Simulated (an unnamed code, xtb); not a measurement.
## Two isomers of C3H8OSSi2

Structure I: `C#C[Si@H](O[SiH3])SC`, a singlet. Structure II: `C1[C@@H]2O[SiH2][C@H]1S[SiH2]2`, a singlet. Both are isolated molecules in the gas phase, relaxed with PBE-D3(BJ)/def2-SVP; the shapes shown needn't be the lowest conformers.

I (Å):

```xyz
15

C    -0.3128    3.5911    1.3572
C     0.2396    2.6668    0.7634
C     2.6119    1.2120    2.5954
O    -0.0027    0.3431   -0.9522
S     1.9568   -0.0159    1.3945
Si    1.0828    1.2718   -0.0939
Si   -1.2966   -0.6633   -0.5550
H    -0.8052    4.4072    1.8708
H     2.0603    1.8316   -1.0780
H    -2.1973   -0.7181   -1.7534
H    -2.0515   -0.1152    0.6247
H    -0.7983   -2.0446   -0.2376
H     1.8189    1.9131    2.9189
H     2.9652    0.6296    3.4668
H     3.4656    1.7760    2.1730
```

II (Å):

```xyz
15

C     0.8668   -0.7275   -0.7341
C     2.2203   -0.7601    0.0020
C     0.0336    0.2485    0.1162
O     1.9524   -1.0299    1.3947
S     0.8634    1.9365    0.0647
Si    0.3930   -0.4806    1.8436
Si    2.8530    1.0597   -0.1182
H     0.9628   -0.3878   -1.7880
H     0.4047   -1.7412   -0.7347
H     2.9121   -1.5345   -0.3887
H     0.4456    0.5174    2.9596
H    -0.4679   -1.6521    2.2452
H    -1.0100    0.3816   -0.2229
H     3.7621    1.4310    1.0169
H     3.5139    1.4217   -1.4236
```

Quicker runs give these differences E(II) − E(I): GFN2-xTB −12.4 kcal/mol; HF/STO-3G −53.5 kcal/mol (at GFN2-xTB geometries); r2SCAN-D4/def2-SVP −9.3 kcal/mol (at GFN2-xTB geometries).

Estimate E(II) − E(I) at the level CCSD(T)/def2-SVP + ΔMP2/def2-TZVPP.

Not settled: CCSD(T)/def2-SVP + ΔMP2/def2-TZVPP gives E(II) − E(I) = +4.2 kcal/mol, but this leans on the basis-set step: CCSD(T) alone gives −1.3 kcal/mol.

The same difference at several levels:

```json
{"level": "GFN2-xTB", "geometry": "GFN2-xTB", "E(II) − E(I) (kcal/mol)": "−12.4", "departure from the last row (kcal/mol)": "−16.6", "job, with rough time for the two": "optimisation"}
{"level": "HF/STO-3G", "geometry": "GFN2-xTB", "E(II) − E(I) (kcal/mol)": "−53.5", "departure from the last row (kcal/mol)": "−57.8", "job, with rough time for the two": "single point, 0.46 s"}
{"level": "r2SCAN-D4/def2-SVP", "geometry": "GFN2-xTB", "E(II) − E(I) (kcal/mol)": "−9.3", "departure from the last row (kcal/mol)": "−13.6", "job, with rough time for the two": "single point, 5.2 s"}
{"level": "PBE-D3(BJ)/def2-SVP", "geometry": "PBE-D3(BJ)/def2-SVP", "E(II) − E(I) (kcal/mol)": "−13.9", "departure from the last row (kcal/mol)": "−18.2", "job, with rough time for the two": "optimisation, 83 s"}
{"level": "HF/def2-SVP", "geometry": "PBE-D3(BJ)/def2-SVP", "E(II) − E(I) (kcal/mol)": "+9.3", "departure from the last row (kcal/mol)": "+5.1", "job, with rough time for the two": "part of the CCSD(T) run"}
{"level": "MP2/def2-SVP", "geometry": "PBE-D3(BJ)/def2-SVP", "E(II) − E(I) (kcal/mol)": "−0.7", "departure from the last row (kcal/mol)": "−4.9", "job, with rough time for the two": "part of the CCSD(T) run"}
{"level": "CCSD(T)/def2-SVP", "geometry": "PBE-D3(BJ)/def2-SVP", "E(II) − E(I) (kcal/mol)": "−1.3", "departure from the last row (kcal/mol)": "−5.5", "job, with rough time for the two": "single point"}
{"level": "CCSD(T)/def2-SVP + ΔMP2/def2-TZVPP", "geometry": "PBE-D3(BJ)/def2-SVP", "E(II) − E(I) (kcal/mol)": "+4.2", "departure from the last row (kcal/mol)": "", "job, with rough time for the two": "single point, 86 s"}
```

As drawn, II has 2 C–C, 1 C–O, 1 C–Si in place of 1 C≡C, 1 O–Si. Structure I has no ring, II 2 5-membered rings.

GFN2-xTB, HF/STO-3G, r2SCAN-D4/def2-SVP, PBE-D3(BJ)/def2-SVP, MP2/def2-SVP, CCSD(T)/def2-SVP put the two in the other order. The largest departure from CCSD(T)/def2-SVP + ΔMP2/def2-TZVPP is that of HF/STO-3G, 57.8 kcal/mol. A small imaginary or near-zero mode remains, so no thermal terms are given. The last row adds to CCSD(T) the change of the MP2 difference between the two basis sets, here +5.5 kcal/mol, a large step that makes the value less sure.

The correlated steps freeze 19 core orbitals. Programs: unnamed code, xtb 6.7.1; the last row on 4 threads of Arm Neoverse V1 on a shared host.
